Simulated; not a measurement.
The numbers below are computed, except where a source is named.
Species: the potassium ion K3+. Configuration: [He] 2s2 2p5.75 3s2 3p4 4s0.25 (fractional occupations, a model configuration). Level of theory: Dirac Kohn-Sham, revPBE, spin-unpolarised, spherical densities, finite nucleus; open shells fill j = l - 1/2 first; Fermi nuclear charge, rms radius 3.4349 fm (a radial shooting solver on a logarithmic mesh with Libxc functionals).

Spin-orbit splittings of the eigenvalues, e(l+1/2) - e(l-1/2), with zeta = 2 splitting/(2l+1) and mean radii in bohr:

2p: occ. 5.75; splitting (eV) 2.943; zeta (eV) 1.962; <r> j=l-1/2 0.3457; <r> j=l+1/2 0.3481
3p: occ. 4; splitting (eV) 0.3436; zeta (eV) 0.2291; <r> j=l-1/2 1.263; <r> j=l+1/2 1.268
3d: occ. 0; splitting (eV) 0.02796; zeta (eV) 0.01118; <r> j=l-1/2 1.488; <r> j=l+1/2 1.489
4p: occ. 0; splitting (eV) 0.06108; zeta (eV) 0.04072; <r> j=l-1/2 3.322; <r> j=l+1/2 3.332

The calculation behind this took 0.08 s of wall time on one thread of Intel Xeon Platinum 8375C. The host was shared, so the time is rough.
